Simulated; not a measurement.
Program: an electronic-structure code. Geometries: PBE0-D4/def2-TZVP. ΔE: electronic, gas phase. CCSD(T)/CBS is the MP2 limit (def2-TZVPP, def2-QZVPP) plus CCSD(T) − MP2 in def2-TZVPP, frozen cores. This one scheme is used for every species. Functionals use def2-TZVPP. B3LYP here is the variant with VWN-RPA as its local correlation; programs differ in this. HSE06 is defined as in plane-wave codes. One conformer a species, not always the lowest.

`CC(=O)O` + `NBO` → `CNBO` + `O=CO`  (substitution at a C–C bond)

```json
{"level": "r2SCAN-D4", "ΔE (kJ/mol)": "68.4", "difference from CCSD(T)/CBS": "2.6"}
{"level": "PBE0-D4", "ΔE (kJ/mol)": "65.0", "difference from CCSD(T)/CBS": "-0.8"}
{"level": "B3LYP-D4", "ΔE (kJ/mol)": "62.4", "difference from CCSD(T)/CBS": "-3.4"}
{"level": "HSE06-D4", "ΔE (kJ/mol)": "64.9", "difference from CCSD(T)/CBS": "-0.9"}
{"level": "BLYP", "ΔE (kJ/mol)": "59.3", "difference from CCSD(T)/CBS": "-6.5"}
{"level": "r2SCANh", "ΔE (kJ/mol)": "69.1", "difference from CCSD(T)/CBS": "3.3"}
{"level": "BHLYP", "ΔE (kJ/mol)": "66.0", "difference from CCSD(T)/CBS": "0.2"}
{"level": "LC-ωPBE", "ΔE (kJ/mol)": "67.4", "difference from CCSD(T)/CBS": "1.6"}
{"level": "CCSD/def2-SVP", "ΔE (kJ/mol)": "56.3", "difference from CCSD(T)/CBS": "-9.5"}
{"level": "SCS-MP2/def2-QZVPP", "ΔE (kJ/mol)": "63.7", "difference from CCSD(T)/CBS": "-2.1"}
{"level": "CCSD(T)/CBS", "ΔE (kJ/mol)": "65.8", "difference from CCSD(T)/CBS": "0"}
```

Largest T1 diagnostic among the species: 0.016.

Leaving LDA and LC-ωPBE aside and taking each functional with its dispersion term where it has one, the values, not all of them listed here, spread over 10.5 kJ/mol, from BLYP-D4 to r2SCAN0-D4. LDA lies +3.7 kJ/mol from PBE without D4. From PBE to PBE0 (25 % exact exchange), in def2-TZVPP and without D4, ΔE moves by +3.4 kJ/mol.

CCSD(T)/CBS has its own doubt, a few kJ/mol and more with outer-core shells, so smaller differences from it don't rank the levels.

Wall times of runs on species here (5 to 10 atoms): BLYP-D4/def2-TZVPP single point (4 runs), 0.9 to 1.4 s each on 2 threads; B3LYP-D4/def2-TZVPP single point (4 runs), 1.5 to 2.6 s each on 2 threads; MP2/def2-QZVPP single point (2 runs), 7.5 to 8.5 s each on 2 threads; CCSD(T)/def2-QZVPP single point (2 runs), 6.5 s to 8 min each on 2 threads, plus one NVIDIA H100 GPU for one of the runs. They ran on AMD EPYC or AMD EPYC 9B45 (where recorded). Some hosts and some GPUs were shared, so the times are rough. The program was a development build.
